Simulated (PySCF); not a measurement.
C7H8, SMILES C12C3CC4C2C4C31.

The structure is a stationary point at r2SCAN-D4/def2-SVP. Other conformers were not sampled.

Two levels are set side by side: TDA-PBE/def2-SVPD (PySCF) and TDA-ωB97X/def2-SVPD (PySCF). Vertical, same geometry. The lowest singlet is HOMO→LUMO 100 % with PBE and HOMO→LUMO 89 % with the other functional; states are paired by order. Differences are taken from unrounded values.

```tsv
quantity	TDA-ωB97X
lowest singlet excitation (eV)	7.13
lowest triplet excitation (TDA) (eV)	6.54
```

Problem. What does TDA-PBE give, and how far is it from TDA-ωB97X? (An estimate is asked for; the answer gives what the named calculation found.)

Solution. 
```
quantity                              TDA-PBE  TDA-PBE minus TDA-ωB97X
------------------------------------  -------  -----------------------
lowest singlet excitation (eV)           5.51                    -1.62
lowest triplet excitation (TDA) (eV)     5.42                    -1.12
```

Functionals without exact exchange tend to place singlet excitations lower, as here. Differences between two approximate levels are no errors against the true value.

Rough cost on one machine, each run with all the roots and properties that it gave: TDA-ωB97X against TDA-PBE about 5 times.
